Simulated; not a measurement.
Co(Cp)(CO)2 (C₇H₅CoO₂), SMILES [O+]#[C-]->[Co+]<-[C-]#[O+].c1cc[cH-]c1 (of its parts, which are bonded in the computed structure), neutral, multiplicity 1.

Geometry: r2SCAN-D4/def2-SVP. The spin state was assumed, not searched. The isomer is the one that the SMILES or the coordinates give; other isomers of the formula were not compared.

Two levels are set side by side: PBE/def2-SVPD and PBE0/def2-SVPD. Energy differences of separate SCF runs at the same geometry; the states with an electron removed or added have multiplicity 2 and 2. Differences are taken from unrounded values.

```
quantity                           PBE0   PBE  PBE minus PBE0
---------------------------------  ----  ----  --------------
vertical ionisation energy (eV)    7.69  7.81            0.12
vertical singlet–triplet gap (eV)  1.75  2.42            0.67
```
